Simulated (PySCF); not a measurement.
Correlation energy of Hg⁺ (mercury, charge +1)

[Xe] 4f14 5d10 6p1, 2P determinant (an excited configuration). Calculation: PySCF 2.14, in x2c-TZVPPall (11s7p7d3f1g, 97 functions); scalar relativity by spin-free X2C-1e. Frozen: [Xe] 4f14; 11 electrons correlated.

```tsv
level	correlation energy (mhartree)
CCSD	-315.23
(T)	-10.26
CCSD(T)	-325.49
```

Diagnostics: T1 = 0.014, D1 = 0.0541, largest double amplitude 0.040.

Is a single reference adequate?

Yes, within this model without spin-orbit coupling: T1 lies below 0.03 and no double amplitude reaches 0.07.

The basis was made for the ground configuration and has no added diffuse functions, which can raise the energy of the promoted electron.
